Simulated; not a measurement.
All-electron atom: U8+ in [Hg] 6p4.

Calculated with a radial shooting solver on a logarithmic mesh with Libxc functionals: scalar-relativistic Kohn-Sham, r2SCAN, spin-polarised, spherical densities, finite nucleus; open shells are filled with parallel spins first (spin-orbit coupling, left out, can overturn this in heavy ions); meta-GGA in the generalised Kohn-Sham scheme; Fermi nuclear charge, rms radius 5.8571 fm.

Energy parts (eV):
total: -760581.44
kinetic: 893373.34
electron-nucleus: -1915052.98
Hartree: 273837.86
exchange-correlation: -12739.66

Orbitals (lengths in bohr, moments of r in powers of bohr; <r^-3> diverges for s and p1/2; r(max) is where P^2 peaks):
| orbital | occ. | eigenvalue (eV) | <1/r> | <r^4> | r(max) | <r^-3> |
|---|---|---|---|---|---|---|
| 1s up | 1 | -116160.5 | 122.6 | 1.962e-07 | 0.008129 | - |
| 1s down | 1 | -116160.3 | 122.6 | 1.962e-07 | 0.008129 | - |
| 2s up | 1 | -21846.59 | 28.91 | 0.00002686 | 0.04830 | - |
| 2s down | 1 | -21846.55 | 28.91 | 0.00002686 | 0.04830 | - |
| 2p up | 3 | -18178.12 | 24.15 | 0.00002444 | 0.04127 | 47510 |
| 2p down | 3 | -18178.01 | 24.15 | 0.00002444 | 0.04127 | 47510 |
| 3s up | 1 | -5614.056 | 10.67 | 0.0009453 | 0.1366 | - |
| 3s down | 1 | -5613.993 | 10.67 | 0.0009453 | 0.1366 | - |
| 3p up | 3 | -4591.800 | 9.328 | 0.001128 | 0.1394 | 11550 |
| 3p down | 3 | -4591.718 | 9.328 | 0.001128 | 0.1394 | 11550 |
| 3d up | 5 | -3700.006 | 8.645 | 0.0008732 | 0.1141 | 1280 |
| 3d down | 5 | -3699.916 | 8.645 | 0.0008732 | 0.1141 | 1280 |
| 4s up | 1 | -1521.210 | 4.650 | 0.01908 | 0.3044 | - |
| 4s down | 1 | -1521.050 | 4.650 | 0.01908 | 0.3044 | - |
| 4p up | 3 | -1185.897 | 4.099 | 0.02644 | 0.3250 | 3037 |
| 4p down | 3 | -1185.738 | 4.099 | 0.02643 | 0.3250 | 3036 |
| 4d up | 5 | -845.8398 | 3.700 | 0.03334 | 0.3282 | 307.2 |
| 4d down | 5 | -845.6596 | 3.700 | 0.03332 | 0.3282 | 307.2 |
| 4f up | 7 | -486.1423 | 3.354 | 0.03854 | 0.2859 | 68.47 |
| 4f down | 7 | -485.9496 | 3.355 | 0.03850 | 0.2859 | 68.49 |
| 5s up | 1 | -422.7881 | 2.095 | 0.3432 | 0.6332 | - |
| 5s down | 1 | -422.3771 | 2.093 | 0.3438 | 0.6335 | - |
| 5p up | 3 | -318.5158 | 1.818 | 0.5537 | 0.7013 | 721.6 |
| 5p down | 3 | -318.2341 | 1.817 | 0.5516 | 0.7018 | 720.0 |
| 5d up | 5 | -206.5116 | 1.527 | 1.071 | 0.7894 | 61.30 |
| 5d down | 5 | -206.0991 | 1.530 | 1.049 | 0.7895 | 61.52 |
| 6s up | 1 | -145.5423 | 0.9662 | 5.972 | 1.306 | - |
| 6s down | 1 | -142.8186 | 0.9769 | 5.867 | 1.299 | - |
| 6p up | 3 | -115.0453 | 0.8323 | 10.19 | 1.495 | 167.6 |
| 6p down | 1 | -111.9621 | 0.8337 | 10.29 | 1.492 | 169.1 |

The highest occupied level is 6p down at -111.96 eV. The density falls to 0.001 e/bohr^3 at r = 2.97 bohr.

The run behind this took 0.27 s (wall time) on one thread (processor not recorded).
